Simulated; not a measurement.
Isolated molecules relaxed with PBE0-D4/def2-TZVP; ΔE leaves out vibrations. CCSD(T)/CBS adds triple-zeta CCSD(T) − MP2 to the extrapolated MP2 energy (def2 sets, frozen cores). This one scheme is used for every species. Functionals use def2-TZVPP. One conformer a species, not always the lowest.

`BNCCN` + `N=CS` → `NC/N=C/S` + `BNC`  (substitution at a C–C bond)

`BNCCN`:

Cartesian coordinates in Å:
```
B 0.045 1.680 1.720
N -0.123 0.508 1.009
C 0.783 -0.070 0.046
C 0.056 -0.458 -1.229
N -0.993 -1.419 -0.921
H -0.818 2.031 2.472
H 1.051 2.316 1.566
H -0.970 -0.038 1.094
H 1.264 -0.966 0.464
H 1.575 0.650 -0.170
H -0.415 0.435 -1.649
H 0.790 -0.818 -1.965
H -0.601 -2.336 -0.746
H -1.643 -1.514 -1.689
```

`N=CS`:

Z-matrix (Å, degrees):
```
C
S 1 1.747
N 1 1.261 2 123.4
H 1 1.096 2 111.0 3 180.0
H 2 1.345 1 94.8 3 0.0
H 3 1.018 1 110.8 2 180.0
```

`NC/N=C/S`:

Cartesian coordinates in Å:
```
N -2.012 0.145 0.603
C -0.790 -0.602 0.494
N 0.404 0.226 0.526
C 1.212 0.117 -0.430
S 2.675 1.080 -0.478
H -2.013 0.685 1.461
H -2.089 0.806 -0.161
H -0.831 -1.210 -0.423
H -0.732 -1.290 1.343
H 1.072 -0.570 -1.276
H 3.104 0.612 -1.660
```

`BNC`:

```xyz
9

B     0.043   -0.828    1.138
N     0.508    0.001    0.134
C    -0.272    0.618   -0.913
H    -1.127   -1.087    1.182
H     0.823   -1.263    1.936
H     1.491    0.220    0.094
H    -1.316    0.329   -0.794
H    -0.210    1.710   -0.870
H     0.061    0.299   -1.905
```

```csv
level,ΔE (eV)
r2SCAN-D4,0.15
PBE0-D4,0.16
CCSD/def2-TZVPP,0.19
HF/CBS(def2),0.12
```

(1) What does CCSD(T)/CBS give? (An estimate is asked.)

Largest T1 diagnostic among the species: 0.014.

## Answers

(1) Computed: +0.19 eV. The listed levels differ from it by -0.04, -0.03, 0.00, -0.07 eV.

In def2-TZVPP, CCSD(T) changes the Hartree–Fock value by +0.05 eV (the triples alone add −0.00 eV) and MP2 changes it by +0.05 eV.

CCSD(T)/CBS has its own doubt, a few kJ/mol and more with outer-core shells, so smaller differences from it don't rank the levels.

Wall times of runs on species here (6 to 14 atoms): PBE0-D4/def2-TZVPP single point (4 runs), 0.85 to 3.7 s each on 2 to 4 threads; r2SCAN-D4/def2-TZVPP single point (4 runs), 1.5 to 5.5 s each on 2 to 4 threads; PBE0-D4/def2-TZVP relaxation (4 runs), 4.7 to 45 s each on 2 to 4 threads; CCSD(T)/def2-TZVPP single point (4 runs), 10 s to 4.2 min each on 2 to 4 threads; PBE0-D4/def2-TZVP vibrational analysis (2 runs), 28 s to 2.1 min each on 4 threads. They ran on AMD EPYC 7R13 or Arm Neoverse V2 (where recorded). Some hosts were shared with other jobs. The program was a development build.
